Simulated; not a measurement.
Reactions of FH$_{5}$OSSi$_{2}$, SMILES `O[Si](F)([SiH3])S`.

Computed with an electronic-structure code on PBE0-D4/def2-TZVP structures; ΔE is electronic, products minus reactants. CCSD(T)/CBS is the MP2 limit (def2-TZVPP, def2-QZVPP) plus CCSD(T) − MP2 in def2-TZVPP, frozen cores. This one scheme is used for every species. DFT in def2-TZVPP. B3LYP here is the variant with VWN-RPA as its local correlation; programs differ in this. For Ge outer-core shells are correlated without core-valence functions, which leaves a few kJ/mol of doubt a bond. Scalar relativity is left out up to krypton. One conformer a species, not always the lowest.

```csv
reaction,r2SCAN-D4 (eV),CCSD/CBS(def2) (eV),B3LYP-D4 (eV),B2PLYP (eV)
`O[Si](F)([SiH3])S` + NH₃ → `N[Si](F)([SiH3])S` + H₂O,0.46,0.42,0.45,0.47
`O[Si](F)([SiH3])S` + `NC[SiH2]N` → `N[SiH2]C(N)[SiH3]` + `O[SiH](F)S`,0.06,0.02,0.07,0.03
`O[Si](F)([SiH3])S` + BH₃ → `B[Si](O)(F)[SiH3]` + H₂S,0.99,0.98,0.98,0.99
`O[Si](F)([SiH3])S` → `O[SiH](F)[SiH2]S`,0.15,0.14,0.15,0.15
`O[Si](F)([SiH3])S` → `O[Si]S` + `F[SiH3]`,1.87,1.67,1.61,1.54
`O[Si](F)([SiH3])S` → `O[SiH](F)S` + `[SiH2]`,2.64,2.32,2.39,2.32
`O[Si](F)([SiH3])S` + `[CH3][Al]([OH])[SiH2]O` → `C[Si](F)([SiH3])S` + `O[SiH2][Al]([OH])[OH]`,-0.44,-0.46,-0.46,-0.45
`O[Si](F)([SiH3])S` + H₂ → `O[SiH]([SiH3])S` + H–F,1.48,1.35,1.43,1.41
`O[Si](F)([SiH3])S` + `[SiH3][O][GeH2][SiH3]` → `O[Si]([SiH3])([SiH3])S` + `[F][GeH2][O][SiH3]`,0.90,0.97,0.91,0.93
`O[Si](F)([SiH3])S` + H–F → `O[Si](F)(F)[SiH3]` + H₂S,-0.95,-0.98,-0.96,-1.03
```

Q: Give the CCSD(T)/CBS values in the same order. (An estimate is asked.)

A: Computed: 0.42, 0.01, 1.00, 0.14, 1.69, 2.38, -0.46, 1.37, 0.94, -0.93 eV.

Largest T1 diagnostic: 0.015, for `O[Si]S`.

Wall-clock times of runs on species here (2 to 15 atoms): PBE0-D4/def2-TZVPP single point (24 runs), 0.05 to 8.5 s each on 2 to 4 threads, plus one NVIDIA H100 GPU for one of the runs; CCSD(T)/def2-TZVPP single point (24 runs), 0.1 s to 4.3 min each on 2 to 4 threads, plus one NVIDIA H100 GPU for 2 of the runs. They ran on various AMD EPYC, Arm Neoverse and Intel Xeon processors (where recorded). Some hosts and some GPUs were shared with other jobs. The program was a development build.
